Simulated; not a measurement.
CH₈BNO, closed shell: at the end structure of a reaction step.

The input file, in.yaml:

```yaml
crystal:
  periodic: [false, false, false]
  atoms:
    - {symbol: B, position_ang: [-0.548396, -0.315933, 0.101808]}
    - {symbol: N, position_ang: [-0.018343, -1.263301, 1.317012]}
    - {symbol: H, position_ang: [-0.914370, -1.085860, -0.778197]}
    - {symbol: H, position_ang: [-1.477694, 0.330408, 0.570642]}
    - {symbol: H, position_ang: [0.309125, -0.676775, 2.079122]}
    - {symbol: O, position_ang: [0.642887, 0.438508, -0.192983]}
    - {symbol: C, position_ang: [0.516918, 1.370170, -1.220381]}
    - {symbol: H, position_ang: [-0.743934, -1.882879, 1.659862]}
    - {symbol: H, position_ang: [0.767544, -1.817080, 0.988659]}
    - {symbol: H, position_ang: [1.473990, 1.881158, -1.358214]}
    - {symbol: H, position_ang: [0.240658, 0.893875, -2.172948]}
    - {symbol: H, position_ang: [-0.248384, 2.127609, -0.994183]}
basis:
  gaussian: {orbitals: def2-TZVPP}
hamiltonian: {xc: {name: BLYP}, dispersion: d4}
```

Launched with

```bash
dft run in.yaml --threads 4 --pin off --events-out ev --progress --plain --max-ram 9574MiB
```

Output of the program:

```
Functional definition: BLYP
  name "BLYP"
  cite "Becke, Phys. Rev. A 38, 3098 (1988) doi:10.1103/PhysRevA.38.3098"
  cite "Lee, Yang & Parr, Phys. Rev. B 37, 785 (1988) doi:10.1103/PhysRevB.37.785"
  parameter beta = 0.0042
  parameter a = 0.04918
  parameter b = 0.132
  parameter c = 0.2533
  parameter d = 0.349
  exchange = b88_x(beta = beta)
  correlation = lyp_c(a = a, b = b, c = c, d = d)
1127 factors; their error is unknown
mean field evaluation 1: about -5366.3340 eV, gradient 8.7e1 eV
mean field evaluation 2: about -5272.2298 eV, gradient 1.9e2 eV
mean field evaluation 4: about -5381.6623 eV, gradient 9.8e0 eV
mean field evaluation 8: about -5381.9097 eV, gradient 5.8e-2 eV
mean field evaluation 16: about -5381.8902 eV, gradient 1.4e-4 eV
mean field -5381.89015275 eV, -197.7808151372 hartree, gradient 5.9e-5 eV, S^2 0.000000; 0 other end points of the search recorded, 0 dependent functions left out
reference -5381.89053198 eV, -197.7808290737 hartree; 17, 17 occupied and 219, 219 virtual orbitals, 1127 factors
Total energy: -5382.26406344 eV, -197.7945561018 hartree
```

Hardware: 4 CPU threads of an Intel Xeon, shared host. Wall time about 2.8 s.
